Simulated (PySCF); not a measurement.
Saddle point of C$_{2}$H$_{9}$NSi, closed shell (C₂H₉NSi (C[SiH](C)N) → C₂H₆Si (C[Si]C) + NH₃ (still joined by a long Si–N bond); bonds formed: N2–H3; bonds broken: Si1–H3; bonds weakened to dative contacts: Si1–N2), PBE0-D4/def2-TZVP structure:

| atom | x (Å) | y (Å) | z (Å) |
| --- | --- | --- | --- |
| Si1 | 0.2597 | -0.5471 | -0.4445 |
| N2 | 1.5982 | 0.6593 | 0.1727 |
| H3 | 1.8151 | -0.1978 | -0.8349 |
| C4 | -0.5774 | -1.2648 | 1.0851 |
| C5 | -0.9442 | 0.6962 | -1.1877 |
| H6 | 1.5063 | 1.6700 | 0.1329 |
| H7 | 2.2136 | 0.3637 | 0.9189 |
| H8 | -0.9318 | -0.4537 | 1.7315 |
| H9 | -1.4400 | -1.8733 | 0.7973 |
| H10 | 0.0973 | -1.9021 | 1.6599 |
| H11 | -1.3281 | 1.3773 | -0.4187 |
| H12 | -0.4700 | 1.2881 | -1.9743 |
| H13 | -1.7987 | 0.1841 | -1.6383 |

Energies are electronic, without zero-point energy. Barriers and step energies count from the start structure reached by relaxing down the imaginary mode; all methods use the PBE0-D4 structures, on which another method's saddle can fall below an end. Program: PySCF 2.14 with density fitting (its default auxiliary sets; JK sets also for MP2 and CCSD(T)). Basis: def2-TZVPP, with def2-QZVPP for the basis limit. Cores are frozen in the correlated methods. B3LYP uses VWN-RPA correlation. Extrapolation: Hartree–Fock as exp(−7.88 √X), correlation as X^−2.97.

```
   method  barrier (kJ/mol)  step energy (kJ/mol)
    SPW92             263.6                 168.1
   PBE-D4                 ?                 167.5
r2SCAN-D4             302.4                 190.3
  PBE0-D4             305.1                 180.5
 B3LYP-D4                 ?                 182.7
 BHLYP-D4             345.4                 196.6
  wB97M-V                 ?                 181.6
       HF             395.0                 212.5
      MP2             324.6                 192.2
     CCSD             336.2                 187.3
  CCSD(T)             322.6                 182.8
```

Problem. Fill in the withheld barriers. (An estimate is asked for; the value comes from the calculation.)

Solution. By the calculation: wB97M-V 319.8; PBE-D4 276.0; B3LYP-D4 311.8 kJ/mol. Each is the energy of the saddle less that of the start structure, by the same method.

For comparison, the barrier by CCSD(T) at an estimated basis limit (MP2 extrapolated from triple and quadruple zeta, plus CCSD(T) − MP2 in triple zeta) is 320.8 kJ/mol.

The T1 diagnostic stays at or below 0.012. The restricted Hartree–Fock reference is unstable towards an unrestricted one at one or more of these structures.

Losses and insertions of silylenes and their heavier kin drive the gas-phase chemistry of silicon and germanium vapour deposition.

For scale, one of the runs: CCSD(T)/def2-TZVPP, 261 basis functions, launched by `OMP_NUM_THREADS=4 python run.py`. The run took 21 min on 4 CPU threads of an Arm Neoverse V2 (shared host), with 5.9 GiB of host memory at its peak.
